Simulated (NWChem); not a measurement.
AlAsH6O; SMILES of its parts [AsH3].[OH][AlH2]

```xyz
9

Al    -0.6013     1.6063    -0.0796
H     -1.2475     1.4728     1.3756
H     -1.4832     1.6568    -1.4002
O      1.0002     2.2524    -0.2319
H      1.4993     2.4256     0.5764
As    -0.0816    -1.1330    -0.3718
H      0.7904    -1.9260     0.5927
H      0.6096    -1.6282    -1.6333
H     -1.2186    -2.1444    -0.4121
```
Atoms are numbered in this order, from 1.

Level: B3LYP/6-31G* (spherical d) (NWChem), optimised geometry, unscaled harmonic frequencies. B3LYP is NWChem's, with the RPA form of VWN correlation.

### Question
List the harmonic frequencies with IR intensities, and the thermochemistry.

### Answer
```
frequency (cm⁻¹)  IR intensity (km/mol)
----------------  ---------------------
51                                  0.2
85                                  0.4
141                                 9.7
174                                 6.2
267                                 8.7
336                                93.5
461                                28.8
512                                75.9
654                               588.8
732                               251.7
751                                37.8
834                               126.9
936                                26.6
1020                                8.7
1021                                9.3
1896                              200.7
1933                              176.5
2229                               95.0
2254                               89.0
2260                               81.2
3824                               40.2
```

```yaml
zero_point_energy: 32.0 kcal/mol
thermal correction to the enthalpy at 298.15 K (with zero-point energy): 37.3 kcal/mol
heat capacity Cv: 23.8 cal/(mol K)
entropy at 298.15 K and 1 atm (symmetry number 1): 86.2 cal/(mol K)
dipole_moment: 3.57 D
```

Rigid rotor and harmonic oscillator; modes under 100 cm⁻¹ make the entropy uncertain.
